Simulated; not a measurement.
Values are calculated unless marked as measured or tabulated.
Initial-state core-level shifts of neutral uranium when its valence configuration changes from [Rn] 5f3 6d1 7s2. Code: a radial shooting solver on a logarithmic mesh with Libxc functionals. Model: Dirac Kohn-Sham, PBE, spin-unpolarised, spherical densities, finite nucleus; open shells fill j = l - 1/2 first; Fermi nuclear charge, rms radius 5.8571 fm. Shifts are changes of the shell-averaged eigenvalues in eV (positive: less bound); the change of the density at the nucleus, which sets a Mossbauer isomer shift, is in e/bohr^3, on a base of 6.135e+06.

valence	2p	4f	5s	6p	density at nucleus
5f2.5 6d1 7s2 7p0.5	-3.256	-3.408	-3.353	-2.070	+89.2
5f2.5 6d2 7s1 7p0.5	-2.057	-2.234	-2.181	-0.989	-91.2
5f5 6d1	+4.800	+5.171	+5.117	+2.403	-391.6
5f4 6d1 7s1	+4.158	+4.404	+4.355	+2.471	-237.3
5f2 6d2 7s2	-4.377	-4.719	-4.595	-2.015	+125.3
5f2 6d1.5 7s2 7p0.5	-5.565	-5.896	-5.768	-3.111	+155.9
5f2 6d1 7s2 7p1	-6.782	-7.098	-6.965	-4.206	+189.0
5f4 7s2	+3.621	+3.896	+3.837	+1.854	-102.9

Cost: 9 timed runs behind this needed 0.15 to 1.2 s of wall time each (median 0.16 s), on one thread (processor not recorded).
